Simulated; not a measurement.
Values are calculated unless marked as measured or tabulated.
Pu XLII, 53 electrons, occupied as [Kr] 4d10 4f7. Level of theory: scalar-relativistic Kohn-Sham, PBEsol, spin-polarised, spherical densities, finite nucleus; open shells are filled with parallel spins first (spin-orbit coupling, left out, can overturn this in heavy ions); Fermi nuclear charge, rms radius 5.8948 fm (a radial shooting solver on a logarithmic mesh with Libxc functionals).

Normalised radial functions P(r) = r R(r), r in bohr:

r          4s down    4p up    4d up
0.000534    0.2173   0.0047   0.0000
0.0006788   0.2551   0.0068   0.0000
0.000863    0.2977   0.0100   0.0000
0.001097    0.3451   0.0147   0.0001
0.001395    0.3967   0.0215   0.0002
0.001773    0.4510   0.0314   0.0003
0.002254    0.5054   0.0457   0.0006
0.002865    0.5558   0.0665   0.0011
0.003672    0.5967   0.0973   0.0022
0.004668    0.6160   0.1396   0.0041
0.005934    0.6028   0.1983   0.0076
0.007543    0.5423   0.2776   0.0141
0.009589    0.4189   0.3808   0.0259
0.01219     0.2210   0.5080   0.0470
0.0155     -0.0515   0.6522   0.0838
0.0197     -0.3756   0.7936   0.1459
0.02504    -0.6922   0.8933   0.2461
0.03184    -0.9009   0.8913   0.3981
0.04047    -0.8746   0.7154   0.6094
0.05145    -0.5131   0.3137   0.8673
0.06541     0.1634  -0.2880   1.1182
0.08315     0.9227  -0.9223   1.2514
0.1057      1.3325  -1.2745   1.1122
0.1344      0.9805  -1.0141   0.5743
0.1722     -0.1949  -0.0256  -0.3648
0.2189     -1.5137   1.2143  -1.3485
0.2783     -2.1824   2.0197  -1.9523
0.3538     -1.8811   1.9541  -1.8861
0.4497     -1.0606   1.2517  -1.2875
0.5717     -0.3815   0.5235  -0.6038
0.7268     -0.0812   0.1336  -0.1815
0.9239     -0.0090   0.0186  -0.0314

4s down: eigenvalue -2990.0 eV, 3 radial nodes at r = 0.0149, 0.0621, 0.166 bohr, <r> = 0.299 bohr, 90 % of the charge inside 0.426 bohr. 4p up: eigenvalue -2622.5 eV, 2 radial nodes at r = 0.0587, 0.173 bohr, <r> = 0.318 bohr, 90 % of the charge inside 0.456 bohr. 4d up: eigenvalue -2259.5 eV, 1 radial node at r = 0.158 bohr, <r> = 0.322 bohr, 90 % of the charge inside 0.471 bohr.

Timing: the run behind this took 0.19 s of wall time on one thread (processor not recorded).
